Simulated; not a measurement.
The gradient vanishes at this geometry of Ge2H2O2 (point group C2v).

```xyz
6

Ge    -0.5950     0.0052     0.0006
O      0.7169     0.3854     1.2107
Ge     2.0565    -0.0181    -0.0021
O      0.7076    -0.3979    -1.2121
H     -1.4325     1.2460    -0.3974
H     -1.4534    -1.2206     0.4002
```
Charge 0, spin multiplicity 1.

Question: Minimum or saddle, according to PBE/def2-TZVP, restricted as run?

Answer: Minimum. Vibrational wavenumbers (cm⁻¹): 182, 315, 466, 529, 561, 612 (the lowest ones).
